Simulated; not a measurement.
The numbers below are computed, except where a source is named.
Kinetic energies: the exact non-interacting value of the Kohn-Sham orbitals and orbital-free approximations, in hartree. Species: Te+ [Kr] 4d10 5s2 5p3; Rg [Rn] 5f14 6d10 7s1; Mo [Kr] 4d5 5s1. Level of theory: non-relativistic Kohn-Sham, exchange-only LDA, spin-polarised, spherical densities, point nucleus (a radial shooting solver on a logarithmic mesh with Libxc functionals). Every spin shell is full or empty, so the densities are truly spherical. Functionals are evaluated on that one density, not self-consistently.

[
 {"functional": "exact", "Te+": "6603.40", "Rg": "40057.0", "Mo": "3969.33"},
 {"functional": "Thomas-Fermi", "Te+": "6257.6", "Rg": "38397", "Mo": "3748.0"},
 {"functional": "von Weizsacker", "Te+": "2706.9", "Rg": "12689", "Mo": "1746.5"},
 {"functional": "TF + vW/9", "Te+": "6558.4", "Rg": "39807", "Mo": "3942.0"},
 {"functional": "TF + vW/5", "Te+": "6799.0", "Rg": "40935", "Mo": "4097.3"},
 {"functional": "LC94", "Te+": "6607.4", "Rg": "40073", "Mo": "3972.0"},
 {"functional": "APBEK", "Te+": "6610.8", "Rg": "40077", "Mo": "3974.6"},
 {"functional": "revAPBEK", "Te+": "6622.3", "Rg": "40124", "Mo": "3982.4"},
 {"functional": "Perdew 92", "Te+": "6559.0", "Rg": "39810", "Mo": "3942.4"},
 {"functional": "Thakkar", "Te+": "6564.3", "Rg": "39712", "Mo": "3949.1"},
 {"functional": "Pearson", "Te+": "6543.1", "Rg": "39759", "Mo": "3930.6"},
 {"functional": "LKT", "Te+": "7849.5", "Rg": "45692", "Mo": "4783.2"},
 {"functional": "PG1", "Te+": "7581.5", "Rg": "44435", "Mo": "4610.6"},
 {"functional": "DePristo-Kress", "Te+": "6596.3", "Rg": "39977", "Mo": "3966.6"},
 {"functional": "Ernzerhof", "Te+": "6576.2", "Rg": "39877", "Mo": "3954.3"}
]

Cost: 3 timed runs behind this took 0.21 to 0.35 s of wall time each, on one thread (processor not recorded).
